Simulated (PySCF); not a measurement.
PySCF input (TPSSh/def2-TZVPD):

```python
from pyscf import gto, scf, dft

mol = gto.M(
    atom='''
    Si   -0.22519578   -0.19792757   -0.01953495
    O    -1.43374685   -1.26013922   -0.12437258
    Cl   -0.52610980    1.55083193   -0.82296122
    Cl    1.38626954   -0.79482606    0.89757710
    ''',
    basis='def2-tzvpd',
    charge=1,
    spin=1,
    verbose=4,
)

mf = dft.UKS(mol, xc='tpssh').density_fit(auxbasis='def2-universal-jkfit')
mf.grids.level = 3
mf.conv_tol = 1e-9
mf.max_cycle = 100
mf.max_memory = 1500
mf.kernel()
if not mf.converged:
    mf = mf.newton()
    mf.kernel(mf.make_rdm1())
for _ in range(2):
    mo, _, stable, _ = mf.stability(return_status=True)
    if stable:
        break
    mf.kernel(mf.make_rdm1(mo, mf.mo_occ))
mf.analyze()
```

Output:

```
PySCF version 2.14.0

[INPUT] verbose = 4
[INPUT] num. atoms = 4
[INPUT] num. electrons = 55
[INPUT] charge = 1
[INPUT] spin (= nelec alpha-beta = 2S) = 1
[INPUT] symmetry False subgroup None
[INPUT] Mole.unit = angstrom
[INPUT] Symbol           X                Y                Z      unit          X                Y                Z       unit  Magmom
[INPUT]  1 Si    -0.225195780000  -0.197927570000  -0.019534950000 AA   -0.425558348608  -0.374028899801  -0.036915705357 Bohr   0.0
[INPUT]  2 O     -1.433746850000  -1.260139220000  -0.124372580000 AA   -2.709388878458  -2.381318004623  -0.235030113606 Bohr   0.0
[INPUT]  3 Cl    -0.526109800000   1.550831930000  -0.822961220000 AA   -0.994203433450   2.930647612931  -1.555171316938 Bohr   0.0
[INPUT]  4 Cl     1.386269540000  -0.794826060000   0.897577100000 AA    2.619669765427  -1.502003570067   1.696174894681 Bohr   0.0

nuclear repulsion = 257.421177411346
number of shells = 61
number of NR pGTOs = 268
number of NR cGTOs = 175
basis = def2-tzvpd
ecp = {}

******** <class 'pyscf.df.df_jk.DFUKS'> ********
method = DFUKS
initial guess = minao
damping factor = 0
level_shift factor = 0
DIIS = <class 'pyscf.scf.diis.CDIIS'>
diis_start_cycle = 1
diis_space = 8
diis_damp = 0
SCF conv_tol = 1e-09
SCF conv_tol_grad = None
SCF max_cycles = 100
direct_scf = False
number electrons alpha = 28  beta = 27
XC library pyscf.dft.libxc version 7.1.2
    S. Lehtola, C. Steigemann, M. J. T. Oliveira, and M. A. L. Marques,  SoftwareX 7, 1–5 (2018)
XC functionals = tpssh
    V. N. Staroverov, G. E. Scuseria, J. Tao, and J. P. Perdew,  J. Chem. Phys. 119, 12129 (2003)
radial grids:
    Treutler-Ahlrichs [JCP 102, 346 (1995); DOI:10.1063/1.469408] (M4) radial grids

becke partition: Becke, JCP 88, 2547 (1988); DOI:10.1063/1.454033
pruning grids: <function nwchem_prune>
grids dens level: 3
symmetrized grids: False
atomic radii adjust function: <function treutler_atomic_radii_adjust>
small_rho_cutoff = 0
Set gradient conv threshold to 3.16228e-05
tot grids = 71024
******** <class 'pyscf.df.df.DF'> ********
auxbasis = def2-universal-jkfit
init E= -1285.76706739247
  alpha nocc = 28  HOMO = -0.36802598204728  LUMO = -0.10515743839987
  beta  nocc = 27  HOMO = -0.380289468316934  LUMO = -0.368025982047279

WARN: HOMO -0.36802598204728 >= LUMO -0.368025982047279

cycle= 1 E= -1284.60565145543  delta_E= 1.16  |g|= 0.772  |ddm|= 1.48
[...]
  beta  nocc = 27  HOMO = -0.574809758016272  LUMO = -0.469105403414133
  HOMO = -0.573430701657  LUMO = -0.469105403414  gap/eV = 2.83884
Extra cycle  E= -1284.9517243966  delta_E= 1.98e-11  |g|= 1.19e-05  |ddm|= 1.48e-05
converged SCF energy = -1284.9517243966  <S^2> = 0.75454036  2S+1 = 2.0045352
uhf_internal: lowest eigs of H = [0.03463812 0.14123554 0.18345969]
<class 'pyscf.df.df_jk.DFUKS'> wavefunction is stable in the internal stability analysis
**** SCF Summaries ****
Total Energy =                       -1284.951724396595637
Nuclear Repulsion Energy =             257.421177411346150
One-electron Energy =                -2274.288265052074621
Two-electron Energy =                  731.915363244132777
Two-electron Coulomb Energy =          817.742468682228264
DFT Exchange-Correlation Energy =      -85.827105438095515
HOMO-LUMO gap [eV] =                     2.838835962143404
**** MO energy ****
                             alpha | beta                alpha | beta
MO #1   energy= -101.65514734598   | -101.654666975109  occ= 1 | 1
MO #2   energy= -101.655140094337  | -101.654659749239  occ= 1 | 1
MO #3   energy= -66.3526383896851  | -66.3529216685336  occ= 1 | 1
MO #4   energy= -19.394621789545   | -19.3696870435033  occ= 1 | 1
MO #5   energy= -9.65625817640901  | -9.65587948819356  occ= 1 | 1
MO #6   energy= -9.65625036845766  | -9.65587158640666  occ= 1 | 1
MO #7   energy= -7.40233805531942  | -7.40182599754668  occ= 1 | 1
MO #8   energy= -7.40233326399442  | -7.4018212191366   occ= 1 | 1
MO #9   energy= -7.39613975754692  | -7.39593104208618  occ= 1 | 1
MO #10  energy= -7.39613061826093  | -7.39592189358759  occ= 1 | 1
MO #11  energy= -7.39600499050814  | -7.39488949538516  occ= 1 | 1
MO #12  energy= -7.39600011468731  | -7.39488498955678  occ= 1 | 1
MO #13  energy= -5.57539618350104  | -5.57567648052908  occ= 1 | 1
MO #14  energy= -3.92694104820764  | -3.92738332040493  occ= 1 | 1
MO #15  energy= -3.92125921116839  | -3.92155010917128  occ= 1 | 1
MO #16  energy= -3.92033235449059  | -3.92064048878767  occ= 1 | 1
MO #17  energy= -1.25513075122998  | -1.19129119273009  occ= 1 | 1
MO #18  energy= -1.09600010742767  | -1.09156632788965  occ= 1 | 1
MO #19  energy= -1.07705087770669  | -1.07440500944002  occ= 1 | 1
MO #20  energy= -0.755469787605463 | -0.749537138619509 occ= 1 | 1
MO #21  energy= -0.695979720099989 | -0.670238828785587 occ= 1 | 1
MO #22  energy= -0.66212654762748  | -0.646403051849384 occ= 1 | 1
MO #23  energy= -0.644837814102234 | -0.624074701544398 occ= 1 | 1
MO #24  energy= -0.631780597388049 | -0.58722626503689  occ= 1 | 1
MO #25  energy= -0.594886224107387 | -0.582928294826284 occ= 1 | 1
MO #26  energy= -0.588596743536268 | -0.577761651156753 occ= 1 | 1
MO #27  energy= -0.583546541345717 | -0.574809758016272 occ= 1 | 1
MO #28  energy= -0.573430701657188 | -0.469105403414133 occ= 1 | 0
MO #29  energy= -0.314493252093559 | -0.313461734952118 occ= 0 | 0
MO #30  energy= -0.3108004661433   | -0.308174913928807 occ= 0 | 0
MO #31  energy= -0.199633038631724 | -0.19620872579409  occ= 0 | 0
MO #32  energy= -0.153916022648474 | -0.153046536825624 occ= 0 | 0
MO #33  energy= -0.144813726109459 | -0.129644289477114 occ= 0 | 0
MO #34  energy= -0.102529551519642 | -0.102419318447548 occ= 0 | 0
MO #35  energy= -0.102507425816914 | -0.102093809103401 occ= 0 | 0
MO #36  energy= -0.100599967998928 | -0.099465828603    occ= 0 | 0
MO #37  energy= -0.0981580719074375 | -0.0960880824846567 occ= 0 | 0
MO #38  energy= -0.0962326535871743 | -0.0950718237299635 occ= 0 | 0
MO #39  energy= -0.0953415996518966 | -0.0947633066829058 occ= 0 | 0
MO #40  energy= -0.0727168711016882 | -0.0679365883079805 occ= 0 | 0
MO #41  energy= -0.0690427524993153 | -0.0674811416829156 occ= 0 | 0
MO #42  energy= -0.0676346818855697 | -0.0634830241364266 occ= 0 | 0
MO #43  energy= -0.0483727122218273 | -0.0475644214957699 occ= 0 | 0
MO #44  energy= -0.0338241528559924 | -0.0328665419313139 occ= 0 | 0
MO #45  energy= -0.0212347049981736 | -0.0213962428326625 occ= 0 | 0
MO #46  energy= -0.0184970730297627 | -0.0166208774107134 occ= 0 | 0
MO #47  energy= 0.00937708045886568 | 0.0098154825621489 occ= 0 | 0
MO #48  energy= 0.0188339794428568 | 0.0215207637438322 occ= 0 | 0
MO #49  energy= 0.0238837716818949 | 0.0237700504933726 occ= 0 | 0
MO #50  energy= 0.0454067342467457 | 0.0459645471220483 occ= 0 | 0
MO #51  energy= 0.0467978992800744 | 0.047660154728636  occ= 0 | 0
MO #52  energy= 0.0498625101268245 | 0.0514846347629856 occ= 0 | 0
MO #53  energy= 0.056183981874969  | 0.0570407075169698 occ= 0 | 0
MO #54  energy= 0.0664624877456848 | 0.0677598518292077 occ= 0 | 0
MO #55  energy= 0.0732155908396459 | 0.0741324026008229 occ= 0 | 0
MO #56  energy= 0.0771270264633698 | 0.0773505390527612 occ= 0 | 0
MO #57  energy= 0.0880747183625967 | 0.0926661498379117 occ= 0 | 0
MO #58  energy= 0.112324456430697  | 0.11481173312405   occ= 0 | 0
MO #59  energy= 0.114621968427357  | 0.116281683112212  occ= 0 | 0
MO #60  energy= 0.123364364580429  | 0.1230172910618    occ= 0 | 0
MO #61  energy= 0.142424472309595  | 0.144357949567219  occ= 0 | 0
MO #62  energy= 0.150585776339213  | 0.150876883630078  occ= 0 | 0
MO #63  energy= 0.15384841319639   | 0.156234321883864  occ= 0 | 0
MO #64  energy= 0.1904869817204    | 0.191393929438613  occ= 0 | 0
MO #65  energy= 0.217658979187963  | 0.219213210517605  occ= 0 | 0
MO #66  energy= 0.233866865435535  | 0.236865098165476  occ= 0 | 0
MO #67  energy= 0.233933067462332  | 0.23950206855851   occ= 0 | 0
MO #68  energy= 0.244564350717549  | 0.249793835162364  occ= 0 | 0
MO #69  energy= 0.246933890949378  | 0.252915810238818  occ= 0 | 0
MO #70  energy= 0.30637652020583   | 0.312095588262618  occ= 0 | 0
MO #71  energy= 0.318947847421365  | 0.321392359396703  occ= 0 | 0
MO #72  energy= 0.330836138233013  | 0.339513913230855  occ= 0 | 0
MO #73  energy= 0.345549403296981  | 0.35091040015518   occ= 0 | 0
MO #74  energy= 0.350469538850323  | 0.352338456200897  occ= 0 | 0
MO #75  energy= 0.35066705676327   | 0.353400964244543  occ= 0 | 0
MO #76  energy= 0.360478227339291  | 0.36140219398878   occ= 0 | 0
MO #77  energy= 0.384097719969692  | 0.386670613458753  occ= 0 | 0
MO #78  energy= 0.397017617848763  | 0.408735986212873  occ= 0 | 0
MO #79  energy= 0.407697229595246  | 0.41286138669444   occ= 0 | 0
MO #80  energy= 0.413192527695021  | 0.41701731576685   occ= 0 | 0
MO #81  energy= 0.427141755255549  | 0.428494044922919  occ= 0 | 0
MO #82  energy= 0.4317376911277    | 0.431987815771415  occ= 0 | 0
MO #83  energy= 0.451278051245979  | 0.45229522525053   occ= 0 | 0
MO #84  energy= 0.47145663034584   | 0.477573621850723  occ= 0 | 0
MO #85  energy= 0.47592008382979   | 0.478111184601686  occ= 0 | 0
MO #86  energy= 0.489813882851715  | 0.492729835407703  occ= 0 | 0
MO #87  energy= 0.521716238090573  | 0.534226432634014  occ= 0 | 0
MO #88  energy= 0.532685397250373  | 0.538047272993123  occ= 0 | 0
MO #89  energy= 0.541838176176993  | 0.543082071681287  occ= 0 | 0
MO #90  energy= 0.554098862879483  | 0.560219312284855  occ= 0 | 0
MO #91  energy= 0.613786066469402  | 0.626236446410005  occ= 0 | 0
MO #92  energy= 0.670359391848291  | 0.676216552083973  occ= 0 | 0
MO #93  energy= 0.704539649032468  | 0.712008769914086  occ= 0 | 0
MO #94  energy= 0.708453725226052  | 0.722341894332898  occ= 0 | 0
MO #95  energy= 0.775993709929466  | 0.776220730204038  occ= 0 | 0
MO #96  energy= 0.83066475828646   | 0.832970717291052  occ= 0 | 0
MO #97  energy= 0.840520442667461  | 0.841030899829465  occ= 0 | 0
MO #98  energy= 0.906629247030738  | 0.907458623846873  occ= 0 | 0
MO #99  energy= 0.908142852229397  | 0.910211359936116  occ= 0 | 0
MO #100 energy= 0.952519654667127  | 0.954574336254693  occ= 0 | 0
MO #101 energy= 0.988544443629502  | 0.99406384865874   occ= 0 | 0
MO #102 energy= 0.990650482705181  | 0.996045310308129  occ= 0 | 0
MO #103 energy= 1.00134623791647   | 1.00168020804839   occ= 0 | 0
MO #104 energy= 1.02250785597235   | 1.02604927158432   occ= 0 | 0
[...]
```
